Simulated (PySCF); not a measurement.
# Dipole moment and polarisability of MgMe(CCH)

Compound: MgMe(CCH), C₃H₄Mg.
Structure used (PBE0-D3(BJ)/def2-SVP), in Å, numbered top down from 1:
```
atom  x, y, z in Å
Mg1   -0.002   -0.006    0.009
C2    -0.001   -0.017    2.092
H3    -0.840    0.567    2.508
H4     0.926    0.413    2.507
H5    -0.090   -1.039    2.499
C6     0.000    0.012   -2.029
C7     0.003    0.028   -3.255
H8     0.004    0.043   -4.332
```

Level: PBE0/def2-SVPD (PySCF), static field, nuclei fixed, core orbitals frozen in the response. The polarisability tensor in these axes (au):

```
x   47.51  0.00 -0.03
y    0.00 47.51 -0.36
z   -0.03 -0.36 85.05
```

Task: What are the eigenvalues, a third of the trace, and Δα (Δα² = ½Σ(αi − αj)² over the three pairs)?

Result: Principal values 47.51, 47.51 and 85.06 au; mean 60.03 au = 8.89 Å³ = 9.90 × 10⁻⁴⁰ C²·m²/J; Δα = 37.55 au (63 % of the mean).

Task: What is the dipole moment, and where does it point?

Result: (-0.01, -0.01, 0.46) D, 0.46 D in size, pointing from the negative to the positive side. Measured along this direction, the outermost atoms are H8 at the negative end and H5, H3 and H4 at the positive end.

Task: In TDDFT the mean static polarisability is Σ f/ω² over all singlet excitations (ω in hartree). How much of it do the 10 lowest give? Their energies (eV) and oscillator strengths: 5.52, 0.0000; 5.65, 0.0000; 5.65, 0.0000; 5.68, 0.0247; 5.68, 0.0246; 5.87, 0.2474; 5.99, 0.0316; 5.99, 0.0316; 6.65, 0.2168; 7.29, 0.0000.

Result: They add up to 11.38 au, 19.0 % of the 60.03 au; the largest single term is 5.32 au, from the state at 5.87 eV. Terms in order: 0.00, 0.00, 0.00, 0.57, 0.56, 5.32, 0.65, 0.65, 3.63, 0.00 au. Higher excitations give the rest. The strengths listed sum to 0.577.

Task: Rayleigh depolarisation ratio (linearly polarised light, static tensor)?

Result: ρ = 3Δα²/(45ᾱ² + 4Δα²) = 4229.1/(162137 + 5638.8) = 0.0252.

Task: Orientational against electronic polarisability at 250 K (dilute gas, rigid molecules)?

Result: In Gaussian units μ²/3kT = 2.04 Å³ against 8.89 Å³, a ratio of 0.23; the Debye molar polarisation (4π/3)N_A(α + μ²/3kT) is 27.6 cm³/mol, leaving out the vibrational part.

Task: Find the Langevin capture rate constant for NO+ (29.998 u) meeting this molecule (64.016 u), k = 2.342 × 10⁻⁹ cm³/s × √(α in Å³ / reduced mass in u).

Result: The reduced mass is 20.43 u, so k = 1.55 × 10⁻⁹ cm³/s. The formula leaves out the permanent dipole, which adds to the capture rate.

Geometry: PBE0-D3(BJ)/def2-SVP; no solvent, vibrations or thermal averaging.

These values come from a run that also computed excited states. Time: 11 s. Hardware: one thread of an Arm Neoverse N1 (shared host).
